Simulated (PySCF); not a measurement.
## Ions at one geometry of [Ac(OH)2]+

PySCF 2.14.0, RKS PBE0, Ac Stuttgart RSC 1997 with ECP60, O def2-SVP, H def2-SVP; non-relativistic Hamiltonian with scalar-relativistic core potentials where named; density fitting; no spin-orbit coupling; singlets restricted, open shells unrestricted. The geometry is relaxed for charge +1, singlet, vacuum:

```xyz
5

Ac    0.0000    0.0000   -0.5725
O     1.7550   -0.0359    0.6293
H     2.4591   -0.0488    1.2858
O    -1.7550    0.0359    0.6293
H    -2.4591    0.0488    1.2858
```

Energies count from the relaxed state; an electron taken off or put on is at rest in vacuum. Charges and spins are Mulliken's.

```json
{"state": "charge +1, singlet, vacuum", "energy (eV)": "0.00", "spin squared": "0.00", "charge on Ac1 (e)": "1.44", "spin on Ac1 (e)": "0.00", "dipole about the centre of mass (D)": "2.96"}
{"state": "charge 0, doublet, vacuum", "energy (eV)": "-4.97", "spin squared": "0.75", "charge on Ac1 (e)": "0.56", "spin on Ac1 (e)": "1.02", "dipole about the centre of mass (D)": "0.02"}
```

**Question.** What does the state charge +2, doublet, vacuum give?

**Answer.** energy (eV) 15.43, spin squared 0.77, charge on Ac1 (e) 1.87, spin on Ac1 (e) -0.07, dipole about the centre of mass (D) 0.48.

With an electron taken off (doublet) the charges change, summed by element, by Ac +0.43 e, O +0.43 e, H +0.14 e. The vertical ionisation energy is 15.43 eV, against −ε(HOMO) = 13.19 eV of the relaxed state. The level lies 2.2 eV too high, as is usual for semilocal functionals and global hybrids, which keep a self-interaction error.

With an electron put on (doublet) the charges change, summed by element, by Ac -0.87 e, O -0.04 e, H -0.09 e. The vertical electron affinity is 4.97 eV, against −ε(LUMO) = 6.40 eV of the relaxed state.

Open shells may have lower solutions than those found.

Cost: 5 timed runs behind this (inputs of 5 atoms) took 4.8 s to 2.1 min of wall time each (median 22 s), on 2 threads of Intel Xeon Platinum 8259CL (Skylake/Cascade Lake). The hosts were shared with other jobs.
